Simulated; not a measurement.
`OCC[SiH2]Cl` + H₂ → `C[SiH2]Cl` + CH₃OH at 298.15 K and 1 bar (hydrogenolysis of a C–C bond).

Gas-phase electronic energies from the program, PBE0-D4/def2-TZVP geometries. CCSD(T)/CBS is the MP2 limit (def2-TZVPP, def2-QZVPP) plus CCSD(T) − MP2 in def2-TZVPP, frozen cores. This one scheme is used for every species. Each species was taken in one conformer, which may not be the lowest.

```tsv
species	CCSD(T)/CBS energy (Eh)	H − E (kJ/mol)	S (J/(mol·K))
`OCC[SiH2]Cl`	-904.39659	256.7	357.6
H₂	-1.17544	35.1	130.4
`C[SiH2]Cl`	-789.97638	160.6	298.1
CH₃OH	-115.61712	146.3	238.2
```

H − E and S are ideal-gas, rigid-rotor, harmonic terms from PBE0-D4/def2-TZVP, for one conformer and one mirror image of each species. For small species the MP2-based limit differs from directly extrapolated CCSD(T) by up to some mEh (0.8 for H₂); such offsets cancel only in part. 1 Eh = 2625.50 kJ/mol, R = 8.31446 J/(mol·K).

**Question.** By hand: ΔE, ΔH, ΔS and ΔG.

**Answer.** ΔE = (-789.97638) + (-115.61712) − (-904.39659) − (-1.17544) = -0.02147 Eh = -56.4 kJ/mol. Δ(H − E) = 160.6 + 146.3 − 256.7 − 35.1 = 15.1, so ΔH = -41.3 kJ/mol. ΔS = 298.1 + 238.2 − 357.6 − 130.4 = 48.3 J/(mol·K). ΔG = -41.3 − 298.15 × (48.3)/1000 = -55.7 kJ/mol.

**Question.** By hand: the equilibrium constant, and the temperature at which ΔG would vanish if ΔH and ΔS stayed fixed.

**Answer.** log₁₀ K = −ΔG/(RT ln 10) = 9.8. ΔH and −TΔS have one sign here, so there is no such temperature.

TΔS isn't small against ΔH here. A doubt of 5 kJ/mol in ΔE shifts log₁₀ K by 0.9 here. Other conformers and mirror images would add mixing entropy, several J/(mol·K) or more a flexible species. These are equilibria of isolated gas molecules and say nothing of rates. Largest T1 diagnostic: 0.010 (customary marks: 0.02 for closed shells, 0.045 for open ones).

Wall-clock times of runs on species here (2 to 12 atoms): PBE0-D4/def2-TZVPP single point (4 runs), 0.05 to 3.6 s each; CCSD(T)/def2-TZVPP single point (4 runs), 0.1 s to 3.7 min each; MP2/def2-QZVPP single point (2 runs), 19 to 29 s each; PBE0-D4/def2-TZVP vibrational analysis (4 runs), 0.15 s to 3.6 min each. They ran on 2 to 4 threads of Arm Neoverse V1 (where recorded). Some hosts were shared, and the program was a development build.
